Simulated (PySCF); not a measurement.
C7H8F2.
InChI=1S/C7H8F2/c8-6(9)7-1-3-4(2-7)5(3)7/h3-6H,1-2H2/t3-,4+,5-,7-

Computed with PySCF at wB97X-D/def2-SVPD, non-relativistic, on one gas-phase PBE0-D3(BJ)/def2-SVP geometry that isn't relaxed in the solvent. The solvent is an IEF-PCM continuum (van der Waals radii × 1.2), and excitations are vertical TDDFT with non-equilibrium linear response and a frozen core. Specific hydrogen bonds and non-electrostatic terms are outside this model.

Gas-phase singlets (H = HOMO, L = LUMO):

```tsv
state	E (eV)	λ (nm)	f	leading configuration
S1	7.752	160	0.002	H→L 49%
S2	8.083	153	0.008	H→L 36%
S3	8.232	151	0.003	H→L+2 58%
S4	8.356	148	0.005	H-1→L+1 34%
S5	8.374	148	0.012	H→L+3 55%
```

Task: Give the list for dichloromethane (ε = 8.93), n² = 2.03.

Result: 
```json
{"state": "S1", "E (eV)": "7.766", "λ (nm)": "160", "f": "0.005", "leading configuration": "H→L 55%", "change by rank (eV)": "+0.014"}
{"state": "S2", "E (eV)": "8.134", "λ (nm)": "152", "f": "0.010", "leading configuration": "H→L+3 52%", "change by rank (eV)": "+0.051"}
{"state": "S3", "E (eV)": "8.182", "λ (nm)": "152", "f": "0.008", "leading configuration": "H→L+2 73%", "change by rank (eV)": "-0.050"}
{"state": "S4", "E (eV)": "8.265", "λ (nm)": "150", "f": "0.013", "leading configuration": "H→L+1 56%", "change by rank (eV)": "-0.091"}
{"state": "S5", "E (eV)": "8.363", "λ (nm)": "148", "f": "0.008", "leading configuration": "H-1→L 42%", "change by rank (eV)": "-0.011"}
```

Task: How does the list change in water (ε = 78.36)?

Result: 
| state | E (eV) | λ (nm) | f | leading configuration | change by rank (eV) |
| --- | --- | --- | --- | --- | --- |
| S1 | 7.767 | 160 | 0.005 | H→L 57% | +0.015 |
| S2 | 8.156 | 152 | 0.010 | H→L+3 53% | +0.073 |
| S3 | 8.176 | 152 | 0.008 | H→L+2 75% | -0.056 |
| S4 | 8.248 | 150 | 0.011 | H→L+1 61% | -0.108 |
| S5 | 8.368 | 148 | 0.008 | H-1→L 43% | -0.006 |

Task: The ground-state energy changes by -0.159 eV from gas to water. By how much does the total energy of gas-phase S3 change?

Result: E(S3) = E(S0) + excitation energy, so it changes by -0.159 − 0.056 = -0.215 eV: it is lowered more than the ground state, which is what a red shift means. This is the vertical state, with the slow part of the continuum still set for S0.

Task: How do the frontier levels move from gas to water?

Result: 
```csv
orbital,gas (eV),solvent (eV),change (eV)
LUMO+2,2.91,3.02,+0.11
LUMO+1,2.72,2.91,+0.19
LUMO,2.41,2.54,+0.13
HOMO,-9.44,-9.26,+0.18
HOMO-1,-9.99,-9.81,+0.18
HOMO-2,-10.85,-10.66,+0.19
HOMO-3,-11.21,-11.01,+0.20
```

The HOMO–LUMO gap goes from 11.85 to 11.80 eV. Rows go by rank; for LUMO, LUMO+1 and LUMO+2 the atom shares or the degeneracy differ between the runs, so the row needn't follow one orbital.

Shape of the structure used: `[F:1][CH:2]([F:3])[C@:4]12[CH2:5][C@@H:6]3[C@H:7]([CH2:8]1)[C@H:9]23`: F1–C2–C4–C5 -54°.

Note: wB97X-D ran without an empirical dispersion term, which enters the total energy and its gradient alone.

Timing: 3 timed runs behind this (TDDFT wB97X-D/def2-SVPD; inputs of 17 atoms) took 2.1 to 2.4 min of wall time each, on one thread (processor not recorded).
